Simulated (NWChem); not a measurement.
```json
[
 {"": "A", "SMILES": "CO/C=N/[SiH3]", "formula": "C2H7NOSi", "geometry optimised at": "PBE0/def2-SVP"},
 {"": "B", "SMILES": "O=C(O)[SiH](F)F", "formula": "CH2F2O2Si", "geometry optimised at": "B3LYP/6-31G* (spherical d)"},
 {"": "C", "SMILES": "O=C1CCCCC1", "formula": "C6H10O", "geometry optimised at": "PBE0/def2-SVP"},
 {"": "D", "SMILES": "N#C/N=[CH]\\[GeH3]", "formula": "C2H4GeN2", "geometry optimised at": "PBE-D3(BJ)/def2-SVP"}
]
```

Question: Rank by dipole moment, lowest first, as NWChem gives it at B3LYP/6-31G*. Flexible species stand in one conformer each, which need not be the lowest.

Answer: A (1.01 D), B (2.61 D), C (3.02 D), D (4.54 D)
